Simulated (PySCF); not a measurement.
These compounds are isomers of formula C$_{6}$H$_{8}$P$_{2}$.

A. SMILES C1=CP=CP=C1CC
B. SMILES Cc1cpcpc1C
C. SMILES Pc1ccccc1P

Spectrum 1. ¹H NMR (500 MHz, computed): δ 7.71 (m, 2H), 7.42 (m, 2H), 4.12 (m, 4H). ¹³C{¹H} NMR (computed): δ 142.7 (C), 137.9 (CH), 134.2 (CH).

Spectrum 2. ¹H NMR (500 MHz, computed): δ 10.96 (m, 1H), 9.41 (m, 1H), 8.36 (m, 1H), 3.19 (m, 2H), 1.33 (t, 3H). ¹³C{¹H} NMR (computed): δ 197.0 (CH), 186.8 (C), 162.9 (CH), 138.5 (CH), 40.6 (CH2), 26.3 (CH3).

Spectrum 3. ¹H NMR (500 MHz, computed): δ 10.70 (m, 1H), 9.24 (m, 1H), 2.91 (m, 3H), 2.68 (s, 3H). ¹³C{¹H} NMR (computed): δ 194.2 (CH), 175.8 (C), 164.5 (CH), 147.3 (C), 29.4 (CH3), 28.7 (CH3).

Rapidly exchanging positions averaged, a single conformation, no relativistic terms, no solvent model. Coordinates at the GFN2-xTB level; shielding tensors at PBE0/pcSseg-1 (GIAO); PySCF 2.14.

References, each an isolated molecule treated in the same way: ¹H, ¹³C against TMS. Splittings of carbon signals by F and P are missing where no couplings were computed. Where no couplings were computed, multiplicities follow the n + 1 count of equivalent neighbours, and m marks all less simple cases (inequivalent or close neighbours, rings, F or P nearby). Shifts are as computed. Against solution values, carbons near 30 ppm lie about +3 ppm off and those near 130 ppm about +5 ppm. Of 1211 compounds with measured shifts, 218 miss one by over three times the rms of a fit or turn the order of signals round; such compounds aren't used in these exercises.

Problem. Which spectrum belongs to which compound?

Solution. 1–C, 2–A, 3–B.

- Spectrum 1 (C): 3 ¹³C signals; δC 137.9 is an aromatic CH; δC 134.2 is an aromatic CH.
- Spectrum 2 (A): 6 ¹³C signals; δC 138.5 is an aromatic CH; δC 40.6 is an sp3 CH2 on an aromatic ring.
- Spectrum 3 (B): 6 ¹³C signals; δC 29.4 is a methyl carbon on an aromatic ring; δC 28.7 is a methyl carbon on an aromatic ring.

Timing: 3 timed runs behind this (PBE0/pcSseg-1 NMR shielding; inputs of 16 atoms) took 47 s to 1.8 min of wall time each, on one thread (processor not recorded).
